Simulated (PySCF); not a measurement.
Lowest empty level (eV) of eight compounds of closed-shell metals: PBE beside CAM-B3LYP, computed with PySCF for isolated molecules in the bases named; differences from unrounded values. The eight are the first of their class met in an unordered collection, after screening for sound electronic states; none was chosen by its value. Each molecule has one DFT geometry for both levels.

| molecule | basis | CAM-B3LYP | PBE | difference |
|---|---|---|---|---|
| Ga(H)2(OH)(MeCN) (C₂H₆GaNO), SMILES CC#N.[OH][GaH2] (of its parts, which are bonded in the computed structure), neutral, multiplicity 1 | def2-TZVP | 0.54 | -1.68 | -2.22 |
| Al(AsH2)(OH)2 (AlAsH₄O₂), SMILES [OH][Al]([OH])[AsH2] | def2-TZVP | 0.40 | -1.23 | -1.63 |
| Ga(H)(Cl)2(NH3) (Cl2GaH4N), SMILES N.[Cl][GaH][Cl] (of its parts, which are bonded in the computed structure), neutral, multiplicity 1 | def2-TZVP | 0.44 | -1.15 | -1.58 |
| C2H3ClFGa, SMILES [CH]([Ga]([F])[Cl])=C | def2-TZVP | -0.78 | -2.68 | -1.90 |
| C2H6FGa, SMILES C[CH2][GaH][F] | def2-TZVP | -0.30 | -1.95 | -1.64 |
| Al(Cl)(OMe)(SeH) (CH4AlClOSe), SMILES [O](C)[Al]([Cl])[SeH] | def2-TZVP | 0.23 | -1.55 | -1.77 |
| Be(Me)(Et) (C₃H₈Be), SMILES [CH3][Be][CH2]C | def2-TZVP | 0.60 | -0.60 | -1.21 |
| Ga(All)(H)2 (C₃H₇Ga), SMILES C=C[CH2][GaH2] | def2-TZVP | -0.17 | -1.90 | -1.73 |

PBE lies below CAM-B3LYP in 8 and above it in 0 of the eight; the mean signed difference is -1.71 and the largest -2.22 eV.
